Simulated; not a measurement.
Ionisation ladder of berkelium, from Bk88+ to Bk93+. Each ion is in the ground configuration listed by NIST, and IE = E(next ion) - E(this ion). Method: non-relativistic Kohn-Sham, TPSS, spin-polarised, spherical densities, point nucleus; open shells are filled with parallel spins first (spin-orbit coupling, left out, can overturn this in heavy ions); meta-GGA in the generalised Kohn-Sham scheme; relativity is left out, which matters for an element this heavy; computed with a radial shooting solver on a logarithmic mesh with Libxc functionals.

species  configuration  E (hartree)  IE, Delta-SCF (eV)  -e(HOMO) (eV)     HOMO  <r> HOMO (bohr)  IE, NIST (eV)    kind  error (eV)
Bk88+     [He] 2s2 2p5  -16961.0864               28216          28010  2p down           0.0537          28800  theory      -584.5
Bk89+     [He] 2s2 2p4  -15924.1854               28617          28419  2p down           0.0535          29300  theory      -683.5
Bk90+     [He] 2s2 2p3  -14872.5478               29173          28961    2p up           0.0532          29800  theory      -626.7
Bk91+     [He] 2s2 2p2  -13800.4504               29595          29385    2p up           0.0530          35500  theory     -5905.4
Bk92+     [He] 2s2 2p1  -12712.8675               30004          29802    2p up           0.0528          36200  theory     -6196.2
Bk93+         [He] 2s2  -11610.2482               30577          30434       2s           0.0628          37000  theory     -6422.9

Reference values: NIST Atomic Spectra Database (exp. = measured, semi-emp. = semi-empirical, theory = theoretical value adopted there). The ionisation energy per charge of the ion left behind rises most, in proportion, at Bk93+ ([He] 2s2), from 322.62 to 325.29 eV. Relativity is left out here, which matters for elements this heavy. Open shells are spherical and high-spin; term and fine-structure splittings are not resolved.

Time and hardware: 7 timed runs behind this took 0.05 to 0.07 s of wall time each (median 0.06 s), on one thread (processor not recorded).
